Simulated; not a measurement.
# Telling isomers of BClH4N2 apart by their spectra

These gas-phase data were calculated for one isomer of BClH4N2 at PBE0-D4/def2-SVP (harmonic, unscaled wavenumbers; equilibrium rotational constants with average atomic masses):

| Property | Result |
| --- | --- |
| rotational constants | 14.35, 3.615, 2.933 GHz |
| all wavenumbers above 1500 cm⁻¹ | 3630, 3588, 3511, 2671, 1671, 1509 |

Candidates:

(1) `NNBCl`, a singlet
(2) `NB(N)Cl`, a singlet

Question: Which candidate do the data belong to?

Answer: Candidate (1). The band at 2671 cm⁻¹ lies where the B–H stretch is expected; (2) has no mode between 2350 and 2900 cm⁻¹.

The same quantities for all candidates:

|  | rotational constants (GHz) | wavenumbers above 1500 cm⁻¹ | E above the lowest, PBE0-D4/def2-SVP (kcal/mol) |
| --- | --- | --- | --- |
| (1) | 14.35, 3.615, 2.933 | 3630, 3588, 3511, 2671, 1671, 1509 | 58.3 |
| (2) | 8.983, 4.614, 3.048 | 3771, 3770, 3661, 3656, 1608, 1582 | 0.0 |

Harmonic stretches to hydrogen usually lie a few per cent above observed fundamentals. Each candidate is one conformer. Programs: an electronic-structure code.

Run times: 4 timed runs behind this (inputs of 8 atoms) took 6 to 46 s of wall time each, on 2 threads of Arm Neoverse V2. Launch command: `dft run input.yaml --threads 2 --pin off --max-ram 5220MiB --events-out events.jsonl --progress --plain --runs-dir runs`. The hosts were shared, and the program was a development build.
